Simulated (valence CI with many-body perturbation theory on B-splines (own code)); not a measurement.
**Level structure of Md⁶⁹⁺**

Computed by configuration interaction combined with many-body perturbation theory (CI+MBPT): four valence electrons over a frozen Dirac-Fock core [Ar] 3d10, radial functions for each j: 11 s, 11 p, 10 d, 8 f, 5 g, 2 h, with the one-electron correlation potential Σ1 (screened to all orders), the two-electron term Σ2, the three-electron term Σ3, Breit, model QED; selected single and double excitations, second order for the rest, scaled by the run's own slope (own B-spline code, finite nucleus).

No measured spectrum was set against this ion. As an estimate, large intervals hold to a few tenths of a per cent, small ones and those within an open d or f shell to about a per cent. Among the levels kept, up to 610 cm⁻¹ of a level comes from second order outside the variational space, and about a tenth of that is noise between levels of different J, which matters for small intervals.

Levels 1 to 45 of 171, with energies above the lowest level, (4s^2 4p1/2^2) J=0. "Leading %" is the weight of the configuration and term that name the level; weights of strongly mixed levels are sums over their largest components and can fall short. In the jj column 3d3/2^4 stands for four electrons in 3d with j = 3/2. Lifetimes count E1, E2, E3, M1 and M2 decay at the calculated energies, and are blank where another channel may lead or the interval is too uncertain; long ones can be off by a factor of two.

```tsv
No.	Configuration	Term	J	E (× 10³ cm⁻¹)	Leading %	Lifetime	g	Leading jj
1	4s2 4p2	3P	0	0.00	68			4s^2 4p1/2^2 (100 %)
2	4s2 4p2	3P	1	4165.6	100	1.26 ns	1.491	4s^2 4p1/2 4p3/2 (100 %)
3	4s2 4p2	1D	2	4216.8	66	8.31 ns	1.158	4s^2 4p1/2 4p3/2 (100 %)
4	4s 4p3	3P°	2	5583.4	48	14.0 ps	1.507	4s 4p1/2^2 4p3/2 (99 %)
5	4s 4p3	3D°	1	5760.0	30	172 fs	1.114	4s 4p1/2^2 4p3/2 (94 %)
6	4s2 4p 4d	3F°	2	6196.5	75	18.6 ps	0.752	4s^2 4p1/2 4d3/2 (100 %)
7	4s2 4p 4d	3D°	1	6442.5	48	50.3 fs	0.842	4s^2 4p1/2 4d3/2 (94 %)
8	4s2 4p 4d	3P°	2	7145.3	47	694 fs	1.282	4s^2 4p1/2 4d5/2 (99 %)
9	4s2 4p 4d	3F°	3	7160.7	48	877 fs	1.103	4s^2 4p1/2 4d5/2 (99 %)
10	4s 4p2 4d	3D	1	7630.2	47	6.41 ps	0.466	4s 4p1/2^2 4d3/2 (100 %)
11	4s 4p2 4d	3D	2	7682.3	30	6.34 ps	1.111	4s 4p1/2^2 4d3/2 (99 %)
12	4s2 4p2	3P	2	8423.7	65	294 ps	1.318	4s^2 4p3/2^2 (99 %)
13	4s2 4p2	1S	0	8539.0	67	282 ps		4s^2 4p3/2^2 (99 %)
14	4s 4p2 4d	3D	3	8545.4	38	855 fs	1.332	4s 4p1/2^2 4d5/2 (98 %)
15	4s 4p2 4d	3F	2	8647.6	26	790 fs	1.037	4s 4p1/2^2 4d5/2 (98 %)
16	4s2 4p 4f	3G	3	9307.0	73	1.08 ps	0.814	4s^2 4p1/2 4f5/2 (100 %)
17	4s2 4p 4f	3F	2	9390.6	46	1.12 ps	0.877	4s^2 4p1/2 4f5/2 (99 %)
18	4s2 4p 4f	3D	3	9616.0	53	1.61 ps	1.194	4s^2 4p1/2 4f7/2 (98 %)
19	4s2 4p 4f	3G	4	9620.3	42	2.08 ps	1.075	4s^2 4p1/2 4f7/2 (100 %)
20	4s 4p3	3D°	2	9683.7	49	419 fs	1.551	4s 4p1/2 4p3/2^2 (98 %)
21	4s 4p3	3D°	3	9801.0	98	506 fs	1.318	4s 4p1/2 4p3/2^2 (98 %)
22	4s 4p3	3P°	0	9869.2	95	230 fs		4s 4p1/2 4p3/2^2 (95 %)
23	4s 4p3	3P°	1	9973.1	40	131 fs	1.302	4s 4p1/2 4p3/2^2 (95 %)
24	4s 4p3	1D°	2	9983.0	70	97.7 fs	1.083	4s 4p1/2 4p3/2^2 (92 %)
25	4s 4p3	3S°	1	10004	33	76.8 fs	1.333	4s 4p1/2 4p3/2^2 (99 %)
26	4s2 4p 4d	3D°	2	10570	49	56.8 fs	1.050	4s^2 4p3/2 4d3/2 (91 %)
27	4s2 4p 4d	3F°	3	10586	50	86.2 fs	1.072	4s^2 4p3/2 4d3/2 (98 %)
28	4s2 4p 4d	3P°	0	10594	95	70.8 fs		4s^2 4p3/2 4d3/2 (95 %)
29	4s2 4p 4d	3P°	1	10595	53	66.9 fs	1.089	4s^2 4p3/2 4d3/2 (95 %)
30	4s 4p2 4f	3F°	2	10750	45	763 fs	0.645	4s 4p1/2^2 4f5/2 (99 %)
31	4s 4p2 4f	3F°	3	10769	30	998 fs	1.054	4s 4p1/2^2 4f5/2 (98 %)
32	4s 4p2 4f	3F°	4	11031	39	1.83 ps	1.248	4s 4p1/2^2 4f7/2 (100 %)
33	4s 4p2 4f	3F°	3	11079	25	1.61 ps	1.011	4s 4p1/2^2 4f7/2 (98 %)
34	4s2 4p 4d	3F°	4	11261	99	458 ps	1.240	4s^2 4p3/2 4d5/2 (99 %)
35	4s2 4p 4d	3P°	2	11333	43	1.12 ps	1.219	4s^2 4p3/2 4d5/2 (98 %)
36	4p4	3P	2	11389	58	120 fs	1.304	4p1/2^2 4p3/2^2 (87 %)
37	4s2 4p 4d	3D°	3	11473	65	394 fs	1.212	4s^2 4p3/2 4d5/2 (98 %)
38	4p4	1S	0	11494	55	123 fs		4p1/2^2 4p3/2^2 (84 %)
39	4s2 4p 4d	1P°	1	11518	62	598 fs	1.071	4s^2 4p3/2 4d5/2 (98 %)
40	4s 4p2 4d	5D	1	11679	49	3.27 ps	1.110	4s 4p1/2 4p3/2 4d3/2 (100 %)
41	4s 4p2 4d	5D	0	11680	78	956 fs		4s 4p1/2 4p3/2 4d3/2 (93 %)
42	4s 4p2 4d	5F	2	11686	43	531 fs	1.069	4s 4p1/2 4p3/2 4d3/2 (94 %)
43	4s 4p2 4d	5F	3	11722	41	2.26 ps	1.118	4s 4p1/2 4p3/2 4d3/2 (98 %)
44	4s 4p2 4d	3G	4	11830	33	8.98 ps	1.144	4s 4p1/2 4p3/2 4d3/2 (97 %)
45	4s 4p2 4d	3F	2	11919	62	127 fs	0.925	4s 4p1/2 4p3/2 4d3/2 (95 %)
```

The ionisation energy to 4s2 4p 2P°_1/2 of the next ion comes out as 5585.3 eV (NIST: 5580 ± 50 eV (theoretical)). All 171 levels together are meant to be complete up to 16020 × 10³ cm⁻¹.

The run behind this took 69 s (wall time) on one thread of AMD EPYC 9R45 (Zen 5). The host was shared, so the time is rough.
